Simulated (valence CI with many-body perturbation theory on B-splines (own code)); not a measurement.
# Sensitivity of CI+MBPT for Mc XIII

Calculated by configuration interaction combined with many-body perturbation theory (CI+MBPT): three valence electrons over a frozen Dirac-Fock core [Rn] 5f14, a basis of 6 s, 6 p, 5 d, 5 f, 1 g functions for each j, with the one-electron correlation potential Σ1 (screened to all orders), the two-electron term Σ2, the three-electron term Σ3, Breit, model QED; selected single and double excitations, second order for the rest, scaled by the run's own slope (own B-spline code, finite nucleus).

No measured levels were compared; by estimate terms of the open shell hold to 2 to 4 % of their energy, and close levels can change places. Only levels of the ground parity were solved; by the run's estimate the other parity begins above the list, which can be wrong where configurations are misplaced. The start configuration was taken from a lighter ion of the sequence.

The reference run has the lowest level (6d3/2^3) J=3/2 and an ionisation energy of 200.900 eV. Its largest variational space holds 3247 state functions.

Levels are named by their leading jj configuration (3d3/2^4 stands for four electrons in 3d with j = 3/2), which in mixed levels can hold well under half, so a name can repeat and another be missing. Letters in brackets count levels of one name in rising energy.

Changed runs:
A. Davidson tolerance 2e-05 → 0.0003
B. natural orbitals for correlation on → off
C. box radius (bohr) 12.062 → 4.5; Breit term on → off
D. closed core [Rn] 5f14 → [Rn] 5f14 6d1 (bad on purpose)

Excitation energies of the reference run in cm⁻¹, and shifts in cm⁻¹:

```
                    Level  Reference  A       B       C
(6d3/2^2 6d5/2) J=5/2 [a]      46930  0    -170    +664
    (6d3/2^2 6d5/2) J=3/2      53235  0     -69    +642
    (6d3/2^2 6d5/2) J=7/2      58267  0     -27    +706
    (6d3/2^2 6d5/2) J=1/2      58658  0     -10    +656
    (6d3/2^2 6d5/2) J=9/2      59375  0     +17    +696
(6d3/2^2 6d5/2) J=5/2 [b]      82787  0    +244    +725
(6d3/2 6d5/2^2) J=7/2 [a]     104462  0    -102   +1321
    (6d3/2 6d5/2^2) J=9/2     109614  0     -82   +1366
(6d3/2 6d5/2^2) J=3/2 [a]     113933  0     +24   +1314
    (6d3/2 6d5/2^2) J=1/2     115663  0     +36   +1322
(6d3/2 6d5/2^2) J=5/2 [a]     119473  0     +88   +1285
   (6d3/2 6d5/2^2) J=11/2     120561  0     +77   +1382
   Ionisation energy (eV)    200.900  0  -0.037  +0.126
```

No effect on these energies: A.

Run D: It gave no result: the perturbation theory needs a core of closed shells. The program said: "the core must hold closed shells only".

Timing: 4 of the runs behind this needed 67 to 79 s of wall time each, on one thread of Arm Neoverse V1. The hosts were shared with other jobs.
